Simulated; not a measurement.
# Cost against result

The pair of Cu⁺ (SMILES [Cu+], atom 1) and CH$_{3}$NO (SMILES NC=O, atoms 2–7), both closed shells, in one local arrangement (a lower one may exist), relaxed at PBE0-D4/def2-TZVP:

Cu1  (-0.241, -0.380, -2.711)
N2  (0.210, 0.694, 0.657)
C3  (-0.116, -0.516, 0.263)
O4  (-0.272, -0.888, -0.910)
H5  (0.363, 1.445, 0.001)
H6  (0.313, 0.896, 1.639)
H7  (-0.257, -1.251, 1.062)
(Å)

Interaction energies are counterpoise-corrected; the time is that of the whole pair.

Computed with an electronic-structure code (basis: as named in each row); correlated methods freeze the cores. The 3s and 3p shells of Cu and Zn are frozen; filled d shells are correlated. B3LYP uses VWN-RPA correlation. Extrapolation: Hartree–Fock as exp(−7.88 √X), correlation as X^−2.97.

Times are rough, for one single point on 4 threads of a shared host (Intel Xeon Platinum 8488C).

The estimate by CCSD(T) at an estimated basis limit (MP2 extrapolated from triple and quadruple zeta, plus CCSD(T) − MP2 in triple zeta) is -2.385 eV.

```tsv
method	basis	time (s)	interaction energy (eV)	method less estimate
SPW92	def2-SVP	under 1	-3.088	-0.703
B3LYP-D4	6-31G	1	-2.875	-0.491
PBE-D4	def2-SVP	1	-2.653	-0.268
HF	STO-3G	1	-2.063	0.322
PBE0-D4	def2-SVP	2	-2.468	-0.083
revPBE-D4	def2-TZVPPD	2	-2.560	-0.175
PBE-D4	def2-TZVPPD	2	-2.730	-0.345
BLYP-D4	def2-TZVPPD	3	-2.730	-0.346
B3LYP-D4	def2-TZVPPD	3	-2.582	-0.197
CCSD(T)	def2-SVP	3	-2.051	0.334
PBE0-D4	def2-TZVPPD	3	-2.517	-0.132
HSE06-D4	def2-TZVPPD	3	-2.510	-0.125
r2SCAN-D4	def2-TZVPPD	4	-2.772	-0.387
wB97M-V	def2-SVP	5	-2.447	-0.062
wB97X-V	def2-TZVPPD	7	-2.467	-0.083
B97M-V	def2-TZVPPD	8	-2.716	-0.331
wB97M-V	def2-TZVPPD	10	-2.446	-0.061
B2PLYP	def2-TZVPPD	11	-2.436	-0.051
PBE-D4	STO-3G	12	-3.709	-1.325
MP2	def2-QZVPPD	19	-2.368	0.017
CCSD(T)	def2-TZVPPD	95	-2.229	0.155
```

No T1 diagnostic of these runs exceeds 0.023.
